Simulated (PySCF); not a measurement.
Someone meant to run PySCF with CCSD/STO-3G on C$_{3}$H$_{10}$Si, charge +1, doublet, geometry from GFN2-xTB (a state made from the parent by changing its charge; the spin is typed, not shown lowest).

Here is a job for PySCF.
```python
from pyscf import gto, scf, cc

mol = gto.M(
    atom='''
Si   -0.090040    0.195510    0.407828
C    -0.755727    1.488077   -0.856975
C     1.599965   -0.209282   -0.503925
C    -0.688291   -1.620513    0.648148
H    -0.233322    0.830026    1.724738
H    -0.711558    1.098673   -1.870788
H    -1.791306    1.694049   -0.595595
H    -0.202650    2.423421   -0.819685
H     2.166872   -0.875856    0.136537
H     1.429006   -0.679395   -1.467207
H     2.132126    0.725844   -0.638977
H    -0.640590   -2.172695   -0.286850
H    -1.720290   -1.579545    0.989420
H    -0.103407   -2.151342    1.395333
''',
    basis='sto-3g',
    spin=1,
    verbose=4,
)

mf = scf.UHF(mol)
mf.kernel()

mycc = cc.CCSD(mf)
mycc.kernel()
print('E(CCSD) = %.10f' % mycc.e_tot)
```

Output, abridged:

```
Traceback (most recent call last):
  File "input.py", line 3, in <module>
  File "site-packages/pyscf/gto/mole.py", line 119, in M
  File "site-packages/pyscf/gto/mole.py", line 2604, in build
  File "site-packages/pyscf/gto/mole.py", line 2392, in nelec
RuntimeError: Electron number 42 and spin 1 are not consistent
Note mol.spin = 2S = Nalpha - Nbeta, not 2S+1
```

Task: What went wrong, and how is it mended?

Result: The charge was left out. The program stops before any SCF cycle: `RuntimeError: Electron number 42 and spin 1 are not consistent`. Mend: charge=1.
```diff
     basis='sto-3g',
+    charge=1,
     spin=1,
```
The mended run converges to -403.65629 Eh.
